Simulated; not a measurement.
`CN(C)[SiH3]`. The species carries charge 0 and has multiplicity 1.

```xyz
13

C     0.908   -1.085    0.406
N    -0.072   -0.165   -0.117
C     0.311    0.438   -1.370
Si   -1.208    0.599    0.920
H     1.868   -0.599    0.636
H     1.109   -1.883   -0.320
H     0.541   -1.555    1.321
H     0.503   -0.335   -2.124
H     1.222    1.051   -1.287
H    -0.490    1.078   -1.747
H    -0.674    1.745    1.722
H    -1.705   -0.419    1.883
H    -2.312    1.129    0.077
```

Problem. What are the harmonic wavenumbers in cm⁻¹ at PBE0-D4/def2-TZVP (finite differences of forces, unscaled)? (An estimate is asked.)

Solution. The calculation gave: 124, 137, 221, 245, 267, 359, 680, 691, 715, 914, 970, 972, 1035, 1093, 1121, 1169, 1242, 1326, 1441, 1468, 1471, 1480, 1500, 1521, 2158, 2219, 2226, 2976, 2980, 3033, 3040, 3111, 3113.

Problem. Is this a minimum?

Solution. Yes, all 33 modes are real.

Problem. Give the ideal-gas thermochemistry at 298.15 K and 1 bar (rigid rotor, harmonic oscillator; point group Cs, symmetry number 1).

Solution. Zero-point energy 281.2 kJ/mol; H(298) − E = 301.2 kJ/mol; entropy 327.7 J/(mol·K), of which translation 162.7, rotation 106.3, vibration 58.6; G(298) − E = 203.5 kJ/mol.

Problem. Rotational constants (cm⁻¹)?

Solution. 0.2823, 0.1489, 0.1053.

Wall-clock times of runs on this molecule (13 atoms): PBE0-D4/def2-TZVP relaxation, 14 s; PBE0-D4/def2-TZVP vibrational analysis, 97 s. They ran on 4 threads of Intel Xeon Platinum 8581C. The hosts were shared with other jobs. The program was a development build.
